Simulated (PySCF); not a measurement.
## Assignment exercise: C7H9O2P

Atom-mapped SMILES (the numbers label the heavy atoms): `[CH2:1]=[CH:2][C:3]1=[C:4]([CH3:5])[P@:6]1(=[O:7])[C:8]([CH3:9])=[O:10]`. Hydrogens are named by the atom that carries them. Ha(C1) is cis to C3; Hb(C1) is trans to C3.

Calculated, not measured (PySCF 2.14.0 with density-fitted response routines): PBE0-D3(BJ)/def2-SVP geometry, shieldings: GIAO B3LYP/pcSseg-1. In vacuum, relativity neglected, one conformer, equivalent nuclei averaged.

Shifts are taken against calculated references (same method and geometry level): ¹³C (σref 179.24), ¹H (σref 31.38) vs TMS.

(1) Assign these signals to the numbered atoms. ¹³C{¹H} NMR (computed): δ 223.2, 158.1, 154.6, 137.2, 130.0, 37.6, 13.9.

(2) Assign these signals to the numbered atoms. ¹H NMR (400 MHz, computed): δ 6.57 (m, 1H), 5.84 (m, 1H), 5.76 (m, 1H), 2.82 (m, 3H), 2.19 (m, 3H).

Results:

(1) 
| δ (ppm) | atoms | environment | reason |
| --- | --- | --- | --- |
| 223.2 | C8 | carbonyl carbon | – |
| 158.1 | C4 | fully substituted alkene carbon | as expected for a trigonal carbon in a double bond |
| 154.6 | C3 | fully substituted alkene carbon | – |
| 137.2 | C1 | terminal =CH2 carbon | as expected for a trigonal carbon in a double bond |
| 130.0 | C2 | alkene CH | an sp2 carbon of a C=C bond |
| 37.6 | C9 | methyl carbon α to a carbonyl | the adjacent C=O deshields it moderately |
| 13.9 | C5 | allylic methyl carbon | saturated and bonded to C and H only |

(2) 
| δ (ppm) | atoms | environment | reason |
| --- | --- | --- | --- |
| 6.57 | H(C2) | hydrogen on an alkene CH | a vinylic proton, deshielded by the sp2 carbon and the C=C anisotropy |
| 5.84 | Hb(C1) | hydrogen on a terminal =CH2 carbon | attached to an sp2 carbon and in the plane of the double bond |
| 5.76 | Ha(C1) | hydrogen on a terminal =CH2 carbon | – |
| 2.82 | H(C9) | hydrogen on a methyl carbon α to a carbonyl | α to C=O |
| 2.19 | H(C5) | hydrogen on an allylic methyl carbon | allylic position |

Hb(C1) and Ha(C1) lie closer than the usual error of such a calculation, so a measured spectrum could show them in the other order.

Splittings by ³¹P in the carbon and heteronuclear signals aren't shown, as no couplings were computed. Shifts are as computed. Against solution values, carbons near 30 ppm lie about +2 ppm off and those near 130 ppm about +6 ppm. Of 1211 compounds with measured shifts, 218 miss one by over three times the rms of a fit or turn the order of signals round; such compounds aren't used in these exercises. No couplings were computed; multiplicities are counted from neighbouring protons, with m where these are inequivalent, close in shift, in a saturated or five-membered ring or joined by F or P, and br s for small geminal =CH2 splittings.

Run time: the B3LYP/pcSseg-1 NMR shielding run behind this (19 atoms in its input) took 45 s of wall time on one thread of Arm Neoverse V1, with a peak memory of 1.1 GiB. The host was shared, so the time is rough.
